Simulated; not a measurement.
Reactions of CH9NSi2, SMILES `C[SiH2][SiH2]N`.

Gas-phase electronic energies from the program, PBE0-D4/def2-TZVP geometries. CCSD(T)/CBS is the MP2 limit (def2-TZVPP, def2-QZVPP) plus CCSD(T) − MP2 in def2-TZVPP, frozen cores. This one scheme is used for every species. DFT in def2-TZVPP. def2 core potentials past Kr. For As, Br, Ge, Se, Te outer-core shells are correlated without core-valence functions, which leaves a few kJ/mol of doubt a bond. Scalar relativity is left out up to krypton. Each species was taken in one conformer, which may not be the lowest.

| reaction | CCSD/CBS(def2) (kJ/mol) | r2SCAN-D4 (kJ/mol) | HF/CBS(def2) (kJ/mol) |
| --- | --- | --- | --- |
| `C[SiH2][SiH2]N` + `N[SiH2]N` → `N[SiH2]N[SiH2]N` + `C[SiH3]` | -84 | -76 | -96 |
| `C[SiH2][SiH2]N` + `O=C([SiH3])OCO` → `C[SiH2]C(=O)[SiH3]` + `N[SiH2]OCO` | -54 | -33 | -60 |
| `C[SiH2][SiH2]N` + `C[NH][GeH]([Cl])[Cl]` → `CN[SiH2][SiH2]N` + `[CH3][GeH]([Cl])[Cl]` | -25 | -22 | -26 |
| `C[SiH2][SiH2]N` + `BO[SiH](O)S` → `N[SiH2][SiH](O)S` + `BO[SiH2]C` | 13 | 12 | 15 |
| `C[SiH2][SiH2]N` + H₂Te → `N[SiH2][TeH]` + `C[SiH3]` | -77 | -74 | -81 |
| `C[SiH2][SiH2]N` + H₂Se → `N[SiH2][SiH2][SeH]` + CH₄ | -78 | -79 | -73 |
| `C[SiH2][SiH2]N` + HBr → `C[SiH2][SiH2]Br` + NH₃ | -60 | -60 | -56 |
| `C[SiH2][SiH2]N` + `[AsH3]` → `C[SiH2][SiH2][AsH2]` + NH₃ | 2 | -2 | 21 |
| `C[SiH2][SiH2]N` + `B[S][AlH][NH2]` → `BS[SiH2][SiH2]C` + `[NH2][AlH][NH2]` | -2 | -4 | 7 |
| `C[SiH2][SiH2]N` + H–F → `N[SiH2][SiH2]F` + CH₄ | -131 | -132 | -156 |

Task: Give the CCSD(T)/CBS values in the same order. (Best estimate.)

Result: The calculation gave: -82, -49, -24, 12, -77, -79, -61, -2, -3, -127 kJ/mol.

Largest T1 diagnostic: 0.015, for `O=C([SiH3])OCO`.

Wall times of runs on species here (2 to 15 atoms): PBE0-D4/def2-TZVPP single point (28 runs), 0.15 to 12 s each on 2 to 4 threads, plus one NVIDIA H100 GPU for one of the runs; CCSD(T)/def2-TZVPP single point (28 runs), 0.25 s to 17 min each on 2 to 4 threads, plus one NVIDIA H100 GPU for 2 of the runs. They ran on various AMD EPYC, Arm Neoverse and Intel Xeon processors (where recorded). Some hosts and some GPUs were shared with other jobs. The program was a development build.
